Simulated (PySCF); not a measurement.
Input for PySCF:
```python
from pyscf import gto, scf, mp

mol = gto.Mole()
mol.atom = '''
    Si   -0.46164674   -0.44306302   -0.15681159
    O    -0.67562495   -0.71507742    1.44137797
    O    -1.65828690    0.49085556   -0.76770858
    Si    1.62444694    0.50601311   -0.20381269
    H    -0.75219007   -1.65456852   -0.91999966
    H    -1.49423700   -1.06241303    1.78760155
    H    -1.78329412    1.39997123   -0.51203392
    H     1.67960722    1.86166147    0.36944391
    H     2.62653697   -0.28426221    0.51489537
    H     2.11566885    0.65208469   -1.58052247
'''
mol.basis = 'cc-pvdz'
mol.verbose = 4
mol.max_memory = 1800
mol.build()

mf = scf.RHF(mol)
mf.kernel()

pt = mp.MP2(mf, frozen=12)
pt.kernel()
print('E(MP2) = %.10f' % pt.e_tot)
```

What SCF-reference HOMO-LUMO gap does MP2/cc-pVDZ (PySCF) give?

14.39 eV

What number of basis functions does MP2/cc-pVDZ give?

94

Give the SCF-reference HOMO energy at the level MP2/cc-pVDZ.

-11.05 eV
